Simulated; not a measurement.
Program: an electronic-structure code.

input.yaml

```yaml
accuracy: low
crystal:
  lattice:
    - [5.52, 0.0, 0.0]
    - [-4.14, 7.17069, 0.0]
    - [0.0, 0.0, 4.4574]
  atoms:
    - { symbol: Re, position: [0.05573896, 0.01386316, 0.1455846] }
    - { symbol: Re, position: [0.21737024, 0.28892394, 0.47715988] }
    - { symbol: Re, position: [0.0004812, 0.3257334, 0.01137784] }
    - { symbol: Re, position: [0.12411319, 0.55742518, 0.5320631] }
    - { symbol: Re, position: [0.04340594, 0.67202698, 0.05138733] }
    - { symbol: Re, position: [0.12388879, 0.88149656, 0.60269642] }
    - { symbol: Re, position: [0.4878037, 0.00776969, -0.01748379] }
    - { symbol: Re, position: [0.61851407, 0.20259881, 0.47059138] }
    - { symbol: Re, position: [0.55659832, 0.35587699, -0.02800132] }
    - { symbol: Re, position: [0.67730604, 0.57844194, 0.46159276] }
    - { symbol: Re, position: [0.54685206, 0.69033453, -0.07717279] }
    - { symbol: Re, position: [0.53326349, 0.83258834, 0.41409337] }
    - { symbol: Cu, position: [0.87563874, 0.03672208, 0.70152344] }
basis:
  ecutwfc: 420.0
kpoints:
  mp_grid: { grid: [3, 2, 3] }
hamiltonian:
  xc: pbesol
scf:
  occupations: { method: fermi_dirac, width: 0.1 }
  lower_state_search: "off"
  max_iter: 64
md:
  timestep: 1000.0
  n_steps: 25
  ensemble: nvt_langevin
  temperature: 840.0
  initial_velocities: maxwell_boltzmann
  seed: 911431
  friction: 0.02
```

Command:

```bash
$ dft run input.yaml --threads 2 --pin off --max-ram 5120MiB --backend cpu --events-out ev --progress --plain --runs-dir out
```

Problem. Is this a sound run?

Solution. The time step is many times too long. The program accepted the input, but its numbers aren't properties of this system. The run was cut off at its time limit.

```
md step     0: t =     0.00 fs  T =   775.4 K  F+E_penalty+E_count = -135428.28919620 eV  E_kin = 1.302941 eV  (9 SCF iters)
md step     1: t =  1000.00 fs  T = 19851084008.6 K  F+E_penalty+E_count = -134584.70111988 eV  E_kin = 33357364.270791 eV  (14 SCF iters)
```

The PBEsol dynamics run behind this (13 atoms in its input) was stopped at its time limit after 4.2 min of wall time on 2 threads of AMD EPYC 9R14 (Zen 4), with a peak memory of 0.7 GiB. The host was shared with other jobs. The program was a development build.
